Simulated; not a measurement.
Two isomers of C2H7NOSi: A = `N/C([SiH3])=C\O`, B = `CN(C)[Si]O`.

Isolated molecules relaxed with PBE0-D4/def2-TZVP; ΔE leaves out vibrations. CCSD(T)/CBS adds triple-zeta CCSD(T) − MP2 to the extrapolated MP2 energy (def2 sets, frozen cores). Functionals use def2-TZVPP. B3LYP here is the variant with VWN-RPA as its local correlation; programs differ in this. One conformer a species, not always the lowest.

Task: Which is lower in electronic energy at CCSD(T)/CBS, and by how much? (Estimate.)

Result: Computed: B, by 170.9 kJ/mol.

Task: Give E(B) − E(A) in kJ/mol with CCSD/def2-TZVPP, CCSD(T)/def2-TZVPP, B3LYP, PBE-D4, ωB97M-V, B3LYP-D4, MP2/def2-TZVPP. (An estimate is asked.)

Result: The calculation gave: CCSD/def2-TZVPP -174.1, CCSD(T)/def2-TZVPP -171.2, B3LYP -165.5, PBE-D4 -156.3, ωB97M-V -174.7, B3LYP-D4 -168.2, MP2/def2-TZVPP -174.6. None reverses the order clearly.

Largest T1 diagnostic: 0.013.

In def2-TZVPP, CCSD(T) changes the Hartree–Fock value by −11.1 kJ/mol (the triples alone add +2.9 kJ/mol) and MP2 changes it by −14.5 kJ/mol.

Wall times of runs on species here (12 atoms): PBE-D4/def2-TZVPP single point (2 runs), 1.4 to 2.7 s each; CCSD(T)/def2-TZVPP single point (2 runs), 42 s to 3.2 min each. They ran on 4 threads of Arm Neoverse V1 or Intel Xeon 6975P-C. The hosts were shared, so the times are rough. The program was a development build.
